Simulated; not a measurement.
The sulfur ion S3+, configuration [He] 2s2 2p5.5 3s2 3p1 4f0.5 (fractional occupations, a model configuration).

Calculated with a radial shooting solver on a logarithmic mesh with Libxc functionals: non-relativistic Kohn-Sham, SOGGA, spin-polarised, spherical densities, point nucleus; open shells are filled with parallel spins first.

Energy parts (hartree):
| part | energy |
|---|---|
| total | -391.09629 |
| kinetic | 390.68010 |
| electron-nucleus | -906.65938 |
| Hartree | 147.73969 |
| exchange-correlation | -22.85670 |

Orbitals (lengths in bohr, moments of r in powers of bohr):
orbital  occ.  eigenvalue (hartree)    <r^2>   <1/r>
1s up       1             -90.45113  0.01275   15.54
1s down     1             -90.40506  0.01274   15.55
2s up       1              -9.89630   0.2671   3.090
2s down     1              -9.82240   0.2679   3.084
2p up       3              -7.97030   0.2332   3.006
2p down   2.5              -7.88438   0.2344   2.999
3s up       1              -2.15892    2.431  0.9486
3s down     1              -2.08285    2.449  0.9476
3p up       1              -1.70833    2.826  0.8651
3p down     0              -1.63348    2.867  0.8620
4f up     0.5              -0.40236    22.63  0.2553

The highest occupied level is 4f up at -10.949 eV. The configuration is held as typed, so some empty levels lie below it. Spin moment in Bohr magnetons: 2. The spin density at the nucleus is -0.2990 e/bohr^3 (1s -0.8128, 2s 0.5151, 3s -0.0013), a Fermi contact field of -15.7 T. The electron density at the nucleus is 2680 e/bohr^3. Virial ratio -V/T = 2.00107.

Run time: the run behind this needed 0.1 s of wall time on one thread (processor not recorded).
